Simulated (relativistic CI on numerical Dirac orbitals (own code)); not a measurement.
**Fm3+: 6s photoemission**

Computed with this model: Dirac-Coulomb-Breit CI, KLI orbitals optimised for each configuration, model QED (radiative potential, 1s self-energy scaled to tabulated hydrogen-like ionisation energies), valence Slater integrals scaled by 0.9, multiplet model of photoemission in the sudden approximation; configurations [Rn] 5f11 → [Xe] 4f14 5d10 5f11 6s 6p6; 80 K; Lorentzian 2 eV and Gaussian 0.6 eV FWHM. Energies are those of the free ion, without screening or charge transfer. The energies are binding energies and can lie tens of eV above those of solids. Without intra-shell correlation the exchange splitting of an s hole comes out too large, often by half or more. S is read from ⟨S²⟩ = S(S + 1).

free ion: ground-state S = 1.43, centroid 98.76 eV. Peaks (eV, height): 97.8 (100), 101.0 (49).

Strongest unbroadened transitions for free ion:

```tsv
Energy (eV)	Relative strength
97.58	100.0
98.67	39.4
101.11	44.7
101.94	0.3
102.53	4.3
103.48	0.0
105.52	0.0
```
